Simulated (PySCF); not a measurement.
Ga(F)(OH)(NH2) (FGaH₃NO), SMILES [NH2][Ga]([OH])[F]. Atoms are numbered in the order given.

```xyz
7

Ga    -0.0131    -0.0031     0.0016
F      1.6927    -0.1992    -0.3585
O     -0.6082    -0.7165     1.5099
H      0.0808    -1.1614     2.0142
N     -1.0405     0.9377    -1.1222
H     -2.0467     0.9817    -1.0303
H     -0.7138     1.2363    -2.0315
```
Charge 0, spin multiplicity 1.

Geometry optimised at PBE0-D3(BJ)/def2-SVP. Other conformers were not sampled.

These are PBE0/def2-TZVPD in PySCF values and carry that method's errors.

Mulliken values depend strongly on the basis, most of all with diffuse functions as here. ESP charges are fitted to the potential on shells at 1.4 to 2.0 van der Waals radii. Atomic charges (e):

```csv
atom,ESP fit,IAO,meta-Löwdin,Mulliken
Ga1,1.13,___,1.11,0.57
F2,-0.47,___,-0.53,-0.39
O3,-0.72,___,-0.73,-0.50
H4,0.36,0.37,0.35,0.29
N5,-1.10,-0.84,-0.68,-0.36
H6,0.40,0.29,0.25,0.20
H7,0.39,0.29,0.25,0.20
```

**Question.** Some entries are withheld; supply them. (An estimate is asked for; the answer gives what the named calculation found.)

**Answer.** 
- Ga1, IAO: 1.23
- F2, IAO: -0.55
- O3, IAO: -0.78
